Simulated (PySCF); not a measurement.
Level of theory: ωB97X-D3(BJ)/ma-def2-TZVP single points in PySCF, grid level 2; every species was optimised with PBE0-D3(BJ)/def2-SVP. The prefix ma- adds one diffuse s and one diffuse p function on all atoms but H. Zero-point energies come from unscaled PBE0-D3(BJ)/def2-SVP harmonic frequencies.

Problem. Rank by ionisation energy (adiabatic, 0 K with zero-point energy, eV), lowest first.
A. water, `O` (H2O)
B. cyclobutanone, `O=C1CCC1` (C4H6O)
C. hydrogen sulfide, `S` (H2S)
D. methyl formate, `COC=O` (C2H4O2)
E. N-methylmethanimine, `C=NC` (C2H5N)

Solution. E (9.03), B (9.31), C (10.48), D (10.72), A (12.57).

Others at the same level:
```jsonl
{"molecule": "2,2,2-trifluoroethyl acetate, CC(=O)OCC(F)(F)F (C4H5F3O2)", "ionisation energy (adiabatic, 0 K with zero-point energy, eV)": "10.51"}
{"molecule": "propiolaldehyde, C#CC=O (C3H2O)", "ionisation energy (adiabatic, 0 K with zero-point energy, eV)": "10.58"}
```

Timing: 7 timed runs behind this (inputs of 3 to 14 atoms) took 6.3 s to 42 min of wall time each (median 2.4 min), on one thread of various Arm Neoverse and Intel Xeon processors. The hosts were shared with other jobs, which can slow a run.
